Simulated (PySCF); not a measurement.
# At: excitation energy

At [Xe] 4f14 5d10 6s2 6p5 (2P) → At [Xe] 4f14 5d10 6s1 6p6 (2S), as a difference of total energies. Calculation: PySCF 2.14, in x2c-TZVPPall with one added diffuse shell each of s, p, d, f type (12s8p7d4f, 99 functions); scalar relativity by spin-free X2C-1e. Correlated levels: valence: [Xe] 4f14 5d10 frozen; valence and next inner shell: [Kr] 4d10 4f14 frozen. The calculations carry no spin-orbit coupling.

```csv
method,excitation energy (eV)
UHF,14.701
LDA,12.672
PBE,12.635
PBE0,13.177
r2SCAN,13.020
TPSSh,12.901
wB97M-V,13.401
LC-wPBE,13.751
MP2 (valence),13.072
SCS-MP2 (valence),12.863
MP2 (valence and next inner shell),12.589
SCS-MP2 (valence and next inner shell),12.436
```

How much does correlation contribute at MP2 (valence and next inner shell)?

12.589 − (14.701) = -2.112 eV, measured against UHF.

A first-order spin-orbit estimate (lowest level to lowest level, LS coupling) adds 0.845 eV.

The upper state lies above the first ionisation limit, where it may autoionise and the basis confines it.
